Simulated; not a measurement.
Born–Oppenheimer molecular dynamics of ClH3Sn (5 atoms, charge 0, multiplicity 1). It starts from a relaxed structure.

Level of theory: RKS PBE0-D4/def2-mTZVP.

* ensemble: NVE (velocity Verlet)
* time step: 0.25 fs
* steps asked: 166
* starting velocities drawn for: 300 K
* seed: 824593

First frame:

```xyz
5
Properties=species:S:1:pos:R:3
Sn -0.054 0.000 0.020
H 0.055 0.000 1.720
Cl 2.162 0.000 -0.764
H -0.764 1.419 -0.599
H -0.764 -1.419 -0.599
```

(1) What does the run give?

(2) What happens to the structure?

(3) How do temperature and energy run in time?

## Answers

(1) All steps were run.

```yaml
steps_done: 166
time_covered: 41.5 fs
mean_temperature_over_the_second_half: 157 K
spread_of_the_potential_energy_over_the_second_half: 3.5 meV per atom
mean_potential_energy_of_the_second_half_above_the_start: 11.1 meV per atom
```

The conserved energy stayed within 0.023 meV per atom of its start (net change 0.003 meV per atom), so the integration is sound. A run of 0.042 ps of so small a system gives no equilibrium averages.

(2) The same pairs are bonded in the first frame and the last. Pairs count as bonded within 1.25 times the sum of covalent radii (0.12 Å more for H–H). The details hang on the random start.

(3) 
```tsv
time (fs)	T (K)	potential energy less start (eV)	conserved less start (meV/atom)
0	300	0.000	0.00
3.25	172	0.050	0.02
6.5	165	0.052	0.01
9.75	124	0.068	0.01
13	19	0.109	0.02
16.25	146	0.060	0.00
19.5	135	0.064	0.01
22.75	160	0.054	0.01
26	234	0.026	0.00
29.25	114	0.072	0.02
32.5	164	0.053	0.01
35.75	149	0.059	0.01
39	107	0.075	0.02
```

Run time: 6.3 min on 1 thread of Arm Neoverse V2, with other jobs on the host, peak memory 0.13 GiB.
